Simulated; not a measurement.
Results of a calculation; reference values are marked as such.
Task: These are the eigenvalues of the occupied orbitals of an atom or ion with whole-number occupations (eV). Level of theory: Dirac Kohn-Sham, LDA (Slater exchange, Perdew-Zunger correlation), spin-unpolarised, spherical densities, finite nucleus; Fermi nuclear charge, rms radius of each element as measured or else 0.836 A^(1/3) + 0.57 fm (a radial shooting solver on a logarithmic mesh with Libxc functionals).

| orbital | eigenvalue |
|---|---|
| 1s1/2 | -95597.66 |
| 2s1/2 | -17317.33 |
| 2p1/2 | -16667.88 |
| 2p3/2 | -14070.91 |
| 3s1/2 | -4223.969 |
| 3p1/2 | -3926.842 |
| 3p3/2 | -3341.541 |
| 3d3/2 | -2852.369 |
| 3d5/2 | -2729.169 |
| 4s1/2 | -993.5000 |
| 4p1/2 | -862.7449 |
| 4p3/2 | -716.3176 |
| 4d3/2 | -502.9797 |
| 4d5/2 | -475.6645 |
| 4f5/2 | -197.3309 |
| 4f7/2 | -190.8317 |
| 5s1/2 | -185.4676 |
| 5p1/2 | -138.5191 |
| 5p3/2 | -108.4467 |
| 5d3/2 | -41.5776 |
| 5d5/2 | -37.6426 |
| 6s1/2 | -19.3114 |
| 6p1/2 | -8.9431 |
| 6p3/2 | -5.9504 |

Which element is it, and in what charge state? The configuration may be excited. Open shells, if any, fill j = l - 1/2 first.

Result: Z = 85, astatine, charge 0: At in [Hg] 6p5. The list shows which subshells hold electrons but not how many an open one holds; the 1s level, -3513.1 hartree, gives Z - s = 83.8 by -(Z - s)^2/2, which with screening and relativity narrows Z to a few neighbours, and the depths of the outer levels then fix element, charge and occupations together.

Cost: the calculation behind this needed 0.17 s of wall time on one thread (processor not recorded).
